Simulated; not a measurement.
Reaction (formal exchange of groups at a C–O bond): `C=CC(=O)OCCCC` + CH₄ → `C=CC(C)=O` + `CCCCO`

Program: an electronic-structure code. Geometries: PBE0-D4/def2-TZVP. ΔE: electronic, gas phase. CCSD(T)/CBS adds triple-zeta CCSD(T) − MP2 to the extrapolated MP2 energy (def2 sets, frozen cores). This one scheme is used for every species. DFT in def2-TZVPP. B3LYP here is the variant with VWN-RPA as its local correlation; programs differ in this. HSE06 is defined as in plane-wave codes. Each species was taken in one conformer, which may not be the lowest.

```
             level  ΔE (kJ/mol)  difference from CCSD(T)/CBS
            PBE-D4         68.9                          8.2
           BLYP-D4         71.6                         10.9
          B3LYP-D4         69.4                          8.7
        r2SCANh-D4         72.3                         11.6
           ωB97X-V         69.1                          8.4
           ωB97M-V         67.6                          6.9
            r2SCAN         71.7                         11.0
             HSE06         61.3                          0.6
         CAM-B3LYP         65.9                          5.2
           LC-ωPBE         63.8                          3.1
    MP2/def2-TZVPP         66.8                          6.1
CCSD(T)/def2-TZVPP         65.1                          4.4
     HF/def2-QZVPP         58.2                         -2.5
    MP2/def2-QZVPP         63.7                          3.0
SCS-MP2/def2-QZVPP         60.0                         -0.7
      HF/CBS(def2)         58.0                         -2.7
       CCSD(T)/CBS         60.7                            0
```

Largest T1 diagnostic among the species: 0.014.

Leaving LDA and LC-ωPBE aside and taking each functional with its dispersion term where it has one, the values, not all of them listed here, spread over 9.1 kJ/mol, from PBE-QIDH to r2SCAN-D4. LDA lies +12.9 kJ/mol from PBE without D4. At CCSD(T), def2-SVP lies +20.9 kJ/mol from the extrapolated value and def2-TZVPP +4.5 kJ/mol. In def2-TZVPP, CCSD(T) changes the Hartree–Fock value by +5.6 kJ/mol (the triples alone add +3.7 kJ/mol) and MP2 changes it by +7.3 kJ/mol.

CCSD(T)/CBS has its own doubt, a few kJ/mol and more with outer-core shells, so smaller differences from it don't rank the levels.

Wall times of runs on species here (5 to 21 atoms): BLYP-D4/def2-TZVPP single point (4 runs), 0.25 to 6.5 s each on 2 to 5 threads, plus one NVIDIA H100 GPU for one of the runs; CCSD(T)/def2-SVP single point (4 runs), 0.2 to 11 s each on 2 to 5 threads, plus one NVIDIA H100 GPU for one of the runs; wB97M-V/def2-TZVPP single point (4 runs), 0.9 to 14 s each on 2 to 5 threads, plus one NVIDIA H100 GPU for one of the runs; PBE0-D4/def2-TZVP vibrational analysis (3 runs), 1.7 s to 3.7 min each on 2 to 4 threads. They ran on AMD EPYC 7R13 or Arm Neoverse V1 (where recorded). Some hosts and some GPUs were shared, so the times are rough. The program was a development build.
